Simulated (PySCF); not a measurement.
Benzofuran, C8H6O.
Numbering: `[cH:1]1[cH:2][cH:3][c:4]2[o:5][cH:6][cH:7][c:8]2[cH:9]1` (hydrogens: H10 on C1; H11 on C2; H12 on C3; H13 on C6; H14 on C7; H15 on C9)

Geometry (GFN2-xTB, Å), atoms numbered from 1 in this order:
```
atom  x, y, z in Å
C1    -1.9294   -0.6211   -0.0116
C2    -1.9475    0.7740   -0.0682
C3    -0.7808    1.5114   -0.0762
C4     0.4113    0.8056   -0.0260
O5     1.6695    1.3051   -0.0218
C6     2.5022    0.2393    0.0354
C7     1.8367   -0.9380    0.0685
C8     0.4474   -0.6027    0.0300
C9    -0.7450   -1.3229    0.0374
H10   -2.8677   -1.1557   -0.0063
H11   -2.8971    1.2857   -0.1062
H12   -0.7868    2.5888   -0.1192
H13    3.5527    0.4591    0.0473
H14    2.2632   -1.9192    0.1140
H15   -0.7331   -2.4013    0.0812
```

Theory: TDDFT CAM-B3LYP/def2-SVPD, vertical, gas phase, core orbitals frozen in the response (PySCF 2.14.0, density-fitted response routines).

Transition dipole moments from the ground state, in atomic units and in the frame of the coordinates above (overall signs are arbitrary), for the states with f of 0.002 or more among the lowest 8:

```csv
state,E (eV),μx,μy,μz
S1,5.187,0.632,-0.022,0.013
S2,5.439,-0.959,-0.533,0.003
S3,6.399,1.119,-0.967,0.059
S4,6.545,0.006,-0.012,-0.287
S5,6.832,-1.619,-0.346,-0.015
S7,7.056,0.001,0.007,0.156
S8,7.231,0.055,-0.739,0.029
```

Q: What oscillator strength does each state have?

A: f = (2/3) ΔE |μ|² with ΔE in hartree (27.2114 eV).

```csv
state,|μ|² (au),|μ| (D),f
S1,0.401,1.61,0.051
S2,1.204,2.79,0.160
S3,2.191,3.76,0.344
S4,0.083,0.73,0.013
S5,2.743,4.21,0.459
S7,0.024,0.40,0.004
S8,0.550,1.88,0.097
```

Q: Label these states by symmetry in Cs.

A: Polarised normal to the mirror plane, so A″: S4 and S7. Polarised in the mirror plane, so A′: S1, S2, S3, S5 and S8.

Q: Which bond between heavy atoms lies closest to the direction of the S5 transition dipole?

A: C4–O5, at 10° from it; next C8–C9 at 19°.

Q: What angle do the transition dipoles of S2 and S8 make?

A: |cos θ| = |μa·μb| / (|μa| |μb|) = 0.42, so θ ≈ 65° (taken between 0 and 90°, since the signs are arbitrary).

Q: How is the summed strength of these states shared among x, y and z?

A: (2/3) Σ ΔE μα² gives 0.809 for x, 0.301 for y and 0.018 for z, 1.129 in all.

Q: What peak molar absorption coefficient would the strongest computed level give as a lone Gaussian band 0.5 eV wide at half height?

A: ε(max) = 2.175×10⁸ f / FWHM, with the width in cm⁻¹. S5: 2.175×10⁸ × 0.4590 / 4033 ≈ 25000 L mol⁻¹ cm⁻¹.

Time and hardware: the TDDFT CAM-B3LYP/def2-SVPD run behind this (15 atoms in its input) took 63 s of wall time on one thread (processor not recorded).
